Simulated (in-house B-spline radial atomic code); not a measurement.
The outermost shell (largest non-relativistic mean radius) with and without relativity; Dirac values are averaged over j. Computed with an all-electron radial atomic-structure program (B-spline basis): non-relativistic Hartree-Fock and Dirac-Hartree-Fock, averages of the configuration (point nuclei without relativity, finite nuclei with it).

For ions that NIST doesn't list, the configuration is carried over from the isoelectronic series.

```json
{"ion": "S4+", "configuration": "[Ne] 3s2", "outermost shell": "3s", "radius non-relativistic (bohr)": "1.4871", "radius Dirac (bohr)": "1.4829", "radius change (%)": "-0.28557", "level non-relativistic (eV)": "-70.804", "level Dirac (eV)": "-70.999", "spin-orbit splitting (eV)": "-"}
{"ion": "Ni4+", "configuration": "[Ar] 3d6", "outermost shell": "3d", "radius non-relativistic (bohr)": "0.83078", "radius Dirac (bohr)": "0.83359", "radius change (%)": "0.33808", "level non-relativistic (eV)": "-81.276", "level Dirac (eV)": "-80.811", "spin-orbit splitting (eV)": "0.29928"}
{"ion": "Dy4+", "configuration": "[Xe] 4f8", "outermost shell": "5p", "radius non-relativistic (bohr)": "1.4712", "radius Dirac (bohr)": "1.4335", "radius change (%)": "-2.5593", "level non-relativistic (eV)": "-74.644", "level Dirac (eV)": "-76.473", "spin-orbit splitting (eV)": "5.9481"}
{"ion": "Hf4+", "configuration": "[Xe] 4f14", "outermost shell": "5p", "radius non-relativistic (bohr)": "1.3599", "radius Dirac (bohr)": "1.3119", "radius change (%)": "-3.5334", "level non-relativistic (eV)": "-80.617", "level Dirac (eV)": "-83.6", "spin-orbit splitting (eV)": "8.5809"}
{"ion": "Pb4+", "configuration": "[Xe] 4f14 5d10", "outermost shell": "5d", "radius non-relativistic (bohr)": "1.24", "radius Dirac (bohr)": "1.2522", "radius change (%)": "0.98289", "level non-relativistic (eV)": "-71.512", "level Dirac (eV)": "-69.678", "spin-orbit splitting (eV)": "2.8628"}
{"ion": "Rn4+", "configuration": "[Xe] 4f14 5d10 6s2 6p2", "outermost shell": "6p", "radius non-relativistic (bohr)": "2.1763", "radius Dirac (bohr)": "2.0977", "radius change (%)": "-3.6132", "level non-relativistic (eV)": "-48.380", "level Dirac (eV)": "-49.802", "spin-orbit splitting (eV)": "5.3028"}
{"ion": "Ac4+", "configuration": "[Xe] 4f14 5d10 6s2 6p5", "outermost shell": "6p", "radius non-relativistic (bohr)": "1.9413", "radius Dirac (bohr)": "1.8702", "radius change (%)": "-3.6624", "level non-relativistic (eV)": "-56.515", "level Dirac (eV)": "-58.287", "spin-orbit splitting (eV)": "8.0246"}
{"ion": "Cf4+", "configuration": "[Rn] 5f8", "outermost shell": "6p", "radius non-relativistic (bohr)": "1.6478", "radius Dirac (bohr)": "1.5433", "radius change (%)": "-6.3448", "level non-relativistic (eV)": "-68.081", "level Dirac (eV)": "-73.507", "spin-orbit splitting (eV)": "16.19"}
{"ion": "No4+", "configuration": "[Rn] 5f12", "outermost shell": "6p", "radius non-relativistic (bohr)": "1.5681", "radius Dirac (bohr)": "1.4502", "radius change (%)": "-7.5185", "level non-relativistic (eV)": "-71.535", "level Dirac (eV)": "-78.809", "spin-orbit splitting (eV)": "20.754"}
{"ion": "Og4+", "configuration": "[Rn] 5f14 6d10 7s2 7p2", "outermost shell": "7p", "radius non-relativistic (bohr)": "2.4347", "radius Dirac (bohr)": "2.2462", "radius change (%)": "-7.7418", "level non-relativistic (eV)": "-43.763", "level Dirac (eV)": "-47.431", "spin-orbit splitting (eV)": "14.022"}
```

Time and hardware: 20 timed runs behind this took 0.03 to 2.4 s of wall time each (median 0.44 s), on one thread (processor not recorded).
